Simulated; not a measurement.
trans-[Co(CN)2(NH3)4]+ (C2H12CoN6⁺). Total charge 1; singlet. Geometry r2SCAN-D4/def2-SVP.

```
atom   x (Å)   y (Å)   z (Å)
 Co1   0.000   0.000   0.000
  C2   0.322   0.588   1.782
  N3   0.523   0.957   2.874
  C4  -0.322  -0.588  -1.782
  N5  -0.518  -0.953  -2.876
  N6   0.299   1.843  -0.653
  H7   0.610   1.858  -1.630
  H8   0.986   2.341  -0.078
  H9  -0.544   2.422  -0.622
 N10  -0.297  -1.838   0.668
 H11  -0.873  -2.391   0.024
 H12  -0.738  -1.840   1.593
 H13   0.572  -2.366   0.787
 N14  -1.928   0.388   0.211
 H15  -2.101   1.089   0.939
 H16  -2.476  -0.434   0.482
 H17  -2.349   0.710  -0.666
 N18   1.925  -0.393  -0.226
 H19   2.078  -1.191  -0.851
 H20   2.386  -0.580   0.671
 H21   2.446   0.381  -0.648
```

The 6-31G sets use Cartesian d functions. The restricted singlet is unstable towards broken spin symmetry in Hartree–Fock (as tested in another run); at HF/6-31G, PBE-D4/def2-SVP, BLYP-D4/def2-TZVP, r2SCAN-D4/def2-TZVP and others this wasn't settled.

(1) Estimate the orbital energies around the gap (eV) with HF/6-31G, PBE-D4/def2-SVP, BLYP-D4/def2-TZVP, r2SCAN-D4/def2-TZVP, PBE0-D4/def2-TZVP.

Results:

(1) 
```
orbital  HF/6-31G  PBE-D4/def2-SVP  BLYP-D4/def2-TZVP  r2SCAN-D4/def2-TZVP  PBE0-D4/def2-TZVP
 HOMO−9    -19.72           -13.08             -13.37               -14.12             -15.31
 HOMO−8    -19.68           -11.47             -11.58               -12.13             -13.98
 HOMO−7    -19.38           -11.47             -11.58               -12.13             -13.98
 HOMO−6    -19.38           -11.02             -11.28               -11.83             -13.61
 HOMO−5    -17.46           -10.99             -11.05               -11.50             -13.18
 HOMO−4    -16.59           -10.99             -11.05               -11.50             -12.58
 HOMO−3    -15.58           -10.38             -10.62               -11.24             -12.58
 HOMO−2    -15.58           -10.26             -10.60               -11.09             -12.37
 HOMO−1    -15.49            -9.83             -10.07               -10.61             -12.16
   HOMO    -15.49            -9.83             -10.07               -10.61             -12.16
   LUMO     -1.30            -7.57              -7.71                -7.65              -6.36
 LUMO+1     -0.86            -6.56              -6.77                -6.71              -5.78
 LUMO+2     -0.86            -4.69              -5.01                -4.38              -4.08
 LUMO+3      0.73            -4.17              -4.56                -4.00              -3.64
 LUMO+4      0.76            -4.17              -4.56                -4.00              -3.64
 LUMO+5      1.13            -2.71              -3.21                -2.75              -2.22
```

Cost: 5 timed runs behind this (inputs of 21 atoms) took 2.1 to 16 s of wall time each (median 10 s), on 4 threads of Arm Neoverse V2. Of these: PBE-D4/def2-SVP single point, 4.2 s; BLYP-D4/def2-TZVP single point, 10 s; r2SCAN-D4/def2-TZVP single point, 16 s; PBE0-D4/def2-TZVP single point, 16 s. Launch command: `dft run in.yaml --threads 4 --pin off --events-out ev --progress --plain --max-ram 9574MiB`. Each time covers all that its run computed. The hosts were shared, and the program was a development build.
